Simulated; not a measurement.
Calculated with an electronic-structure code (gas phase, PBE0-D4/def2-TZVP geometries, no zero-point term in ΔE). CCSD(T)/CBS adds triple-zeta CCSD(T) − MP2 to the extrapolated MP2 energy (def2 sets, frozen cores). This one scheme is used for every species. Functionals use def2-TZVPP. B3LYP here is the variant with VWN-RPA as its local correlation; programs differ in this. One conformer a species, not always the lowest.

Reaction (ligand exchange at the Si–F bond): `OCN[SiH2]F` + NH₃ → `N[SiH2]NCO` + H–F

`OCN[SiH2]F`:

```xyz
11

O    -0.726   -0.991   -1.729
C    -0.117    0.185   -1.258
N     0.707   -0.006   -0.097
Si    0.213    0.283    1.504
F    -0.812   -0.822    2.062
H    -1.265   -1.356   -1.019
H     0.482    0.547   -2.098
H    -0.863    0.952   -1.016
H     1.510   -0.592   -0.268
H    -0.535    1.559    1.545
H     1.406    0.241    2.375
```

NH₃:

Z-matrix (Å, degrees):
```
N
H 1 1.013
H 1 1.013 2 107.1
H 1 1.013 2 107.1 3 -114.5
```

`N[SiH2]NCO`:

Z-matrix (Å, degrees):
```
Si
N 1 1.716
N 1 1.709 2 108.9
H 1 1.493 2 103.2 3 125.4
H 1 1.491 2 116.3 3 -116.4
C 2 1.429 1 126.4 3 -146.2
H 2 1.009 1 119.0 3 45.2
H 3 1.006 1 122.5 2 60.7
H 3 1.006 1 120.5 2 -145.5
O 6 1.410 2 113.0 1 123.9
H 6 1.094 2 112.2 1 -118.3
H 6 1.098 2 108.0 1 0.6
H 10 0.962 6 107.2 2 -53.8
```

H–F:

Z-matrix (Å, degrees):
```
F
H 1 0.920
```

CCSD(T)/CBS gives +22.3 kcal/mol.

Problem. Another level gave +22.7 kcal/mol. Which?
A. PBE/def2-TZVPP
B. B3LYP/def2-TZVPP
C. PBE0-D4/def2-TZVPP
D. HF/def2-TZVPP

Solution. A. PBE 22.7, B3LYP 24.6, PBE0-D4 21.7, HF/def2-TZVPP 25.7 kcal/mol.

Largest T1 diagnostic among the species: 0.011.

In def2-TZVPP, CCSD(T) changes the Hartree–Fock value by −3.1 kcal/mol (the triples alone add −0.3 kcal/mol) and MP2 changes it by −3.6 kcal/mol. The D4 term adds −1.2 kcal/mol with B3LYP and −0.6 kcal/mol with PBE0; it sums over pairs of atoms, weighted by their polarisabilities, and B3LYP, whose exchange is more repulsive, gets the larger term.

CCSD(T)/CBS has its own doubt, a few kJ/mol and more with outer-core shells, so smaller differences from it don't rank the levels.

Wall-clock times of runs on species here (2 to 13 atoms): PBE0-D4/def2-TZVPP single point (4 runs), 0.15 to 3.9 s each; PBE0-D4/def2-TZVP vibrational analysis (3 runs), 1.2 s to 4.8 min each; PBE0-D4/def2-TZVP relaxation (4 runs), 0.76 to 60 s each; CCSD(T)/def2-TZVPP single point (4 runs), 0.25 s to 5.4 min each. They ran on 2 to 4 threads of AMD EPYC 7R13 or Arm Neoverse V1 (where recorded). Some hosts were shared, so the times are rough. The program was a development build.
